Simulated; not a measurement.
The seaborgium ion Sg14+, configuration [Xe] 4f14 5d10 5f6 6s1.5 6p6 7p0.5 (fractional occupations, a model configuration). Calculated with a radial shooting solver on a logarithmic mesh with Libxc functionals: Dirac Kohn-Sham, PBE, spin-unpolarised, spherical densities, point nucleus; open shells fill j = l - 1/2 first.

Unscreened Slater integrals over Kohn-Sham orbitals (eV). Large and small components are both included. Empty in this configuration: 5f7/2.

integral,value
"F0(7p1/2,7p1/2)",13.550
"F0(7p1/2,6p3/2)",15.699
"G2(7p1/2,6p3/2)",1.8323
"F0(7p1/2,5f5/2)",17.039
"G2(7p1/2,5f5/2)",1.1557
"F0(7p1/2,6p1/2)",16.133
"G0(7p1/2,6p1/2)",1.0686
"F0(7p1/2,5f7/2)",17.001
"G4(7p1/2,5f7/2)",1.1377
"F0(6p3/2,6p3/2)",21.118
"F2(6p3/2,6p3/2)",11.641
"F0(6p3/2,5f5/2)",24.515
"F2(6p3/2,5f5/2)",10.101
"G2(6p3/2,5f5/2)",4.1417
"G4(6p3/2,5f5/2)",3.5336
"F0(6p3/2,6p1/2)",22.337
"G2(6p3/2,6p1/2)",10.955
"F0(6p3/2,5f7/2)",24.426
"F2(6p3/2,5f7/2)",10.205
"G2(6p3/2,5f7/2)",4.3318
"G4(6p3/2,5f7/2)",3.6657
"F0(5f5/2,5f5/2)",33.287
"F2(5f5/2,5f5/2)",17.215
"F4(5f5/2,5f5/2)",11.602
"F0(5f5/2,6p1/2)",26.980
"G2(5f5/2,6p1/2)",6.8572
"F0(5f5/2,5f7/2)",33.019
"F2(5f5/2,5f7/2)",17.083
"F4(5f5/2,5f7/2)",11.512
"G2(5f5/2,5f7/2)",17.036
"G4(5f5/2,5f7/2)",11.485
"G6(5f5/2,5f7/2)",8.5885
"F0(6p1/2,6p1/2)",23.971
"F0(6p1/2,5f7/2)",26.861
"G4(6p1/2,5f7/2)",5.6042
"F0(5f7/2,5f7/2)",32.759
"F2(5f7/2,5f7/2)",16.964
"F4(5f7/2,5f7/2)",11.435
"F6(5f7/2,5f7/2)",8.5508

Timing: the run behind this took 0.2 s on one thread (processor not recorded).
